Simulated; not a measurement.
Polarisabilities and homonuclear dispersion coefficients (atomic units). All-electron calculation, scalar-relativistic Kohn-Sham, LDA (Slater exchange, Perdew-Wang correlation), spin-polarised, spherical densities, finite nucleus; open shells are filled with parallel spins first (spin-orbit coupling, left out, can overturn this in heavy ions); Fermi nuclear charge, rms radius of each element as measured or else 0.836 A^(1/3) + 0.57 fm. Program: a radial shooting solver on a logarithmic mesh with Libxc functionals. Response by self-consistent Sternheimer equations with the Hartree and adiabatic LDA kernel, the relativistic mass of each level held fixed and spin-orbit coupling left out. For heavy and open-shell atoms this level of theory can miss by tens of per cent. "Uncoupled" leaves out the induced potential. Quadrupole and octupole values are given only where no p, d or f shell is open.

species      configuration  alpha1 (bohr^3)  alpha1, uncoupled  alpha2 (bohr^5)  alpha3 (bohr^7)     C6     C8  recommended alpha1
Ti+           [Ar] 3d2 4s1            42.67              58.95                -                -  262.8      -                   -
Dy           [Xe] 4f10 6s2            146.1              300.0                -                -   2125      -          163 +/- 15
Bk3+              [Rn] 5f8            8.049              17.48                -                -  57.78      -                   -
W3+          [Xe] 4f14 5d3            7.625              11.01                -                -  39.86      -                   -
Sn       [Kr] 4d10 5s2 5p2            59.42              87.61                -                -  642.0      -            53 +/- 6
N+            [He] 2s2 2p2            3.884              5.555                -                -  8.402      -                   -
Ca2+                  [Ar]            3.344              5.255            7.475            35.32  11.09  141.8                   -
Tb3+              [Xe] 4f8            5.607              10.73                -                -  30.63      -                   -
Pu3+              [Rn] 5f5            9.707              20.68                -                -      -      -                   -

Recommended values: Schwerdtfeger and Nagle, table of static dipole polarisabilities (2023 update), measured or computed.

Cost: 9 timed runs behind this took 0.31 to 2.8 s of wall time each (median 1.9 s), on one thread (processor not recorded).
